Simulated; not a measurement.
Reactions of CH6F2SiSn (`F[SiH2][CH](F)[SnH3]`).

Program: an electronic-structure code. Geometries: PBE0-D4/def2-TZVP. ΔE: electronic, gas phase. CBS: MP2 limit from def2 TZ/QZ plus the TZ coupled-cluster correction, frozen cores. This one scheme is used for every species. def2 core potentials past Kr. For Br, Se, Sn outer-core shells are correlated without core-valence functions, which leaves a few kJ/mol of doubt a bond. Scalar relativity is left out up to krypton. One conformer a species, not always the lowest. Close contacts that the SMILES don't draw, and that count in the energies: F···Al 2.07 Å in `C[CH]([AlH2])[SiH2]F`.

Q: Order these by ΔE at CCSD(T)/CBS, lowest first. (An estimate is asked.)
A. `F[SiH2][CH](F)[SnH3]` + `C[CH2][AlH2]` → `C[CH]([AlH2])[SiH2]F` + `F[CH2][SnH3]`
B. `F[SiH2][CH](F)[SnH3]` + CH₃OH → `CO[SiH2]F` + `F[CH2][SnH3]`
C. `F[SiH2][CH](F)[SnH3]` + H₂Se → `F[SiH2][SeH]` + `F[CH2][SnH3]`
D. `F[SiH2][CH](F)[SnH3]` + `FC([SiH3])S` → `F[SiH2]C(F)S` + `F[CH]([SiH3])[SnH3]`
E. `F[SiH2][CH](F)[SnH3]` + SiH₄ → `[SiH3][SnH3]` + `FC[SiH2]F`
F. `F[SiH2][CH](F)[SnH3]` + `CSS` → `CS[S][SnH3]` + `FC[SiH2]F`
G. `F[SiH2][CH](F)[SnH3]` + HBr → `[Br][SnH3]` + `FC[SiH2]F`
H. `F[SiH2][CH](F)[SnH3]` + `CCN` → `CC[NH][SnH3]` + `FC[SiH2]F`

A: G (-129.7 kJ/mol), B (-120.5 kJ/mol), F (-88.1 kJ/mol), C (-73.7 kJ/mol), E (-50.7 kJ/mol), A (-40.2 kJ/mol), H (-15.3 kJ/mol), D (+1.9 kJ/mol).

Largest T1 diagnostic: 0.013, for `[SiH3][SnH3]`.

Wall-clock times of runs on species here (2 to 13 atoms): PBE0-D4/def2-TZVP relaxation (20 runs), 2 to 44 s each on 2 to 4 threads, plus one NVIDIA H100 GPU for one of the runs; PBE0-D4/def2-TZVP vibrational analysis (18 runs), 3.5 s to 6.5 min each on 2 to 4 threads. They ran on various AMD EPYC, Arm Neoverse and Intel Xeon processors (where recorded). Some hosts and some GPUs were shared with other jobs. The program was a development build.
